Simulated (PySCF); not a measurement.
C2H4BFO2, SMILES O[C@@H]1COB1F.

The structure is a stationary point at PBE0-D3(BJ)/def2-SVP. The structure was generated by enumeration; whether it is a known compound was not checked. One conformer was computed; it need not be the lowest.

Two levels are set side by side: PBE/def2-TZVP (PySCF) and M06-2X/def2-TZVP (PySCF). Same geometry, gas phase. Differences are taken from unrounded values.

```json
[
 {"quantity": "orbital gap (eV)", "M06-2X": "9.89"},
 {"quantity": "highest occupied level (eV)", "M06-2X": "-9.46"},
 {"quantity": "lowest empty level (eV)", "M06-2X": "0.43"},
 {"quantity": "dipole moment (D)", "M06-2X": "1.18"},
 {"quantity": "mean polarisability (bohr³)", "M06-2X": "40.5"}
]
```

### Question
What does PBE give, and how far is it from M06-2X? (An estimate is asked for; the answer gives what the named calculation found.)

### Answer

| quantity | PBE | PBE minus M06-2X |
|---|---|---|
| orbital gap (eV) | 5.14 | -4.75 |
| highest occupied level (eV) | -6.38 | 3.09 |
| lowest empty level (eV) | -1.24 | -1.66 |
| dipole moment (D) | 1.11 | -0.08 |
| mean polarisability (bohr³) | 43.2 | 2.6 |

Without exact exchange PBE keeps part of each electron's self-repulsion, which lifts occupied levels and narrows the gap. PBE's more diffuse valence density responds more strongly to a field. Differences between two approximate levels are no errors against the true value.

Rough cost on one machine, each run with all the roots and properties that it gave: M06-2X against PBE about 4 times.
